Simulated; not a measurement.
Reactions of C2H7B2F (`CBB(C)F`).

Calculated with an electronic-structure code (gas phase, PBE0-D4/def2-TZVP geometries, no zero-point term in ΔE). CBS: MP2 limit from def2 TZ/QZ plus the TZ coupled-cluster correction, frozen cores. This one scheme is used for every species. Double bonds are as drawn, so ΔE can hold a change between cis and trans. DFT in def2-TZVPP. For As, Br, Se outer-core shells are correlated without core-valence functions, which leaves a few kJ/mol of doubt a bond. Scalar relativity is left out up to krypton. Each species was taken in one conformer, which may not be the lowest. Close contacts that the SMILES don't draw, and that count in the energies: S···B 2.15 Å in `CBCS`.

```csv
reaction,B2PLYP (kJ/mol),ωB97M-V (kJ/mol),CCSD(T)/CBS(def2) (kJ/mol)
`CBB(C)F` + `C=N` → `C=NB(C)F` + `BC`,-113,-110,-105
`CBB(C)F` + `C=NB(C)[SiH3]` → `C=NB(C)F` + `CBB(C)[SiH3]`,17,12,15
`CBB(C)F` + `N[SiH]1C[SiH2]1` → `CB[SiH]1C[SiH2]1` + `CB(N)F`,-145,-150,-152
`CBB(C)F` + `[SiH3]/C=C/Br` → `CB(F)[SiH3]` + `CB/C=C/Br`,-29,-27,-28
`CBB(C)F` + `[SiH3]C[AsH2]` → `C[AsH]C[SiH3]` + `BB(C)F`,34,36,33
`CBB(C)F` + H₂Se → `CB(F)[SeH]` + `BC`,-96,-94,-96
`CBB(C)F` + `OCO` → `CBOCO` + `CBF`,-177,-174,-171
`CBB(C)F` + `C=NCS` → `CBCS` + `C=NB(C)F`,-185,-190,-184
`CBB(C)F` + `C[SiH2]C(N)F` → `CB(F)C(N)F` + `CB[SiH2]C`,-13,-14,-14
`CBB(C)F` + `CC[SiH2]C` → `CBC[SiH2]C` + `CB(C)F`,-116,-120,-116
```

Largest T1 diagnostic: 0.015, for `C=NB(C)[SiH3]`.

Wall-clock times of runs on species here (3 to 16 atoms): PBE0-D4/def2-TZVPP single point (28 runs), 0.56 to 6.5 s each on 2 to 4 threads; CCSD(T)/def2-TZVPP single point (28 runs), 1.4 s to 17 min each on 2 to 4 threads, plus one NVIDIA H100 GPU for one of the runs. They ran on various AMD EPYC, Arm Neoverse and Intel Xeon processors (where recorded). Some hosts and some GPUs were shared with other jobs. The program was a development build.
